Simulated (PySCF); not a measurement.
Start geometry of `[O+]#[C-]->[Pt](<-[C-]#[O+])(<-[C-]#[O+])<-[C-]#[S+]` (Pt(CS)(CO)3) from GFN2-xTB (Å):
```
atom  x, y, z in Å
Pt1    0.0643   -0.0812   -0.0726
C2    -0.0046   -0.0227    1.9212
S3    -0.0531   -0.0122    3.4384
C4     1.9772   -0.0023   -0.7291
O5     2.9587   -0.0208   -1.0814
C6    -0.9424    1.6400   -0.7097
O7    -1.4545    2.5585   -1.0332
C8    -0.9044   -1.5977   -0.7421
O9    -1.5086   -2.5310   -1.0171
```

Problem. What comes out of this run: PySCF 2.14.0, PBE0-D3(BJ)/def2-SVP geometry optimisation, gas phase, def2 core potentials past Kr?

Solution. 
```
atom  x, y, z in Å
Pt1    0.0040   -0.0086    0.0038
C2    -0.0073   -0.0053    1.9312
S3    -0.0017   -0.0074    3.4751
C4     1.8632   -0.0133   -0.6944
O5     2.9469   -0.0092   -1.0411
C6    -0.8941    1.5974   -0.7494
O7    -1.4065    2.5374   -1.1355
C8    -0.9199   -1.6115   -0.7249
O9    -1.4518   -2.5489   -1.0903
```

The energy falls by 88.7 kJ/mol over 10 energy and gradient evaluations, the largest force component goes from 0.3033 to 2.6e-04 Eh/bohr, and the atoms move by 0.081 Å rms after alignment. The bond that changes most is Pt1–C6 (ends: platinum bonded to 4 C; carbon bonded to O and Pt), which shortens by 0.105 Å. Bonds longer at the end by more than 0.005 Å: 4 of 8; shorter: 4. Among the angles that change most is C2–Pt1–C6, from 105.3° to 112.0°. Rotational constants go from 922.3, 664.8, 658.7 to 945.9, 663.8, 659.4 MHz. The orientation of the end geometry is arbitrary; only internal coordinates are fixed.

The run used 148 basis functions and 86 SCF cycles in all. Time: 86 s; peak memory 0.57 GiB. Hardware: one thread, Intel Xeon 6975P-C (x86_64) (shared host).

Not checked by PBE0-D3(BJ)/def2-SVP frequencies.
